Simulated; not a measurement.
**Relaxing a trial structure of C2H5AlZn**

The starting geometry of this gas-phase singlet was optimised with GFN2-xTB.

```
atom    x (Å)    y (Å)    z (Å)
   C  -0.6147   1.9371  -0.2208
   C  -0.0551   0.8956   0.0778
  Al   1.2004  -0.2361   1.2206
  Zn  -0.4278  -1.0618  -0.7739
   H  -1.2607  -1.3405  -1.9671
   H   2.6996  -0.1266   0.8508
   H   0.5466  -1.8236   0.3204
   H  -1.0935   2.8421  -0.4861
   H   0.7808  -0.3765   2.7015
```

Predict what becomes of its bonds when it is optimised with B3LYP/6-31G*.

A new bond forms, giving a structure with H7 bridging Al3 and Zn4, given below by its coordinates. Distances that change by over a tenth: C1–Zn4 (3.06 → 2.26 Å). Contacts that close: Al3–H7 (1.94 → 1.76 Å).

The energy falls by 0.28 eV over 18 steps:

| step | E − E(last) (eV) |
| --- | --- |
| 1 | 0.283 |
| 3 | 0.124 |
| 5 | 0.114 |
| 7 | 0.108 |
| 9 | 0.090 |
| 10 | 0.043 |
| 12 | 0.004 |
| 14 | 0.001 |
| 16 | 0.000 |
| 18 | 0.000 |

Final geometry (Å):

```xyz
9

C    -0.6239    1.6413   -0.3490
C     0.1797    1.0992    0.4156
Al    1.2952   -0.3126    1.3197
Zn   -0.5065   -0.5814   -0.7495
H    -1.4281   -1.0548   -1.8882
H     2.8211   -0.2155    0.9021
H     0.5638   -1.4795    0.2268
H    -1.2728    2.2738   -0.9198
H     0.7472   -0.6607    2.7656
```

Frequencies at the end are all real (lowest 169 cm⁻¹). Run with an electronic-structure code, 92 s on 1 thread of Arm Neoverse V1 (shared host).
